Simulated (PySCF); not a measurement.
# `C=C1[C@H](Cl)CO[C@H]1F`, C₅H₆ClFO

Geometry:
| atom | x (Å) | y (Å) | z (Å) |
| --- | --- | --- | --- |
| C1 | 1.146 | 0.256 | -1.646 |
| C2 | 0.428 | 0.022 | -0.564 |
| C3 | -0.117 | 1.021 | 0.413 |
| Cl4 | 1.231 | 1.721 | 1.373 |
| C5 | -1.032 | 0.164 | 1.291 |
| O6 | -0.526 | -1.160 | 1.193 |
| C7 | -0.027 | -1.334 | -0.070 |
| F8 | -1.033 | -1.793 | -0.924 |
| H9 | 1.410 | 1.258 | -1.937 |
| H10 | 1.489 | -0.546 | -2.276 |
| H11 | -0.626 | 1.863 | -0.054 |
| H12 | -2.059 | 0.203 | 0.905 |
| H13 | -1.022 | 0.444 | 2.344 |
| H14 | 0.735 | -2.120 | -0.070 |

Method used: TDDFT CAM-B3LYP/def2-SVPD circular dichroism and optical rotation, one conformer, gas phase in PySCF. Geometry: GFN2-xTB.

(1) Draw the ECD and absorption spectra from the lowest 8 states, each a Gaussian of half-width 0.35 eV at 1/e height.

Results:

(1) 
```csv
E (eV),λ (nm),Δε (L mol⁻¹ cm⁻¹),ε (L mol⁻¹ cm⁻¹)
5.69,218,-2.12,257
5.84,212,-6.04,744
5.99,207,-12.10,1560
6.14,202,-17.41,2620
6.29,197,-19.08,4150
6.44,193,-17.92,6680
6.59,188,-16.17,9560
6.74,184,-13.64,10500
6.89,180,-9.83,8380
7.04,176,-7.15,5060
7.19,173,-8.55,2900
7.34,169,-12.82,2320
7.49,166,-14.51,2410
7.64,162,-10.05,2490
7.79,159,-2.41,2430
7.94,156,+2.86,2230
8.09,153,+3.64,1830
```
Δε uses R in velocity form, ε uses f in length form. Only the states computed contribute, so the short-wavelength end is incomplete.

The PySCF run behind this (14 atoms in its input) took 2.3 min of wall time on one thread of Arm Neoverse N1, with a peak memory of 0.96 GiB. The host was shared with other jobs, which can slow a run.
